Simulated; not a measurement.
Consider the ligand exchange at the Si–C bond: `CC(=N)C[SiH3]` + `[CH3][Al]([F])[SH]` → `[CH3][Al]([F])[S][SiH3]` + `CC(C)=N`.

Computed with an electronic-structure code on PBE0-D4/def2-TZVP structures; ΔE is electronic, products minus reactants. CBS: MP2 limit from def2 TZ/QZ plus the TZ coupled-cluster correction, frozen cores. DFT in def2-TZVPP. Each species was taken in one conformer, which may not be the lowest.

| level | ΔE (eV) |
| --- | --- |
| ωB97X-V | -0.66 |
| B2PLYP | -0.66 |
| PBE | -0.66 |
| PBE0 | -0.68 |
| MP2/def2-TZVPP | -0.67 |
| CCSD/def2-TZVPP | -0.64 |
| MP2/def2-QZVPP | -0.69 |
| CCSD/CBS(def2) | -0.67 |

Problem. What does CCSD(T)/CBS give? (An estimate is asked.)

Solution. Computed: -0.67 eV. The listed levels differ from it by 0.01, 0.01, 0.01, -0.01, 0.00, 0.03, -0.02, 0.00 eV.

Largest T1 diagnostic among the species: 0.012.

In def2-TZVPP, CCSD(T) changes the Hartree–Fock value by +0.07 eV (the triples alone add −0.00 eV) and MP2 changes it by +0.04 eV.

CCSD(T)/CBS has its own doubt, a few kJ/mol and more with outer-core shells, so smaller differences from it don't rank the levels.

Wall times of runs on species here (8 to 14 atoms): PBE0-D4/def2-TZVPP single point (4 runs), 2.3 to 7 s each on 2 to 4 threads; PBE0-D4/def2-TZVP vibrational analysis (2 runs), 75 s to 4.8 min each on 2 threads. They ran on various Arm Neoverse and Intel Xeon processors (where recorded). Some hosts were shared with other jobs. The program was a development build.
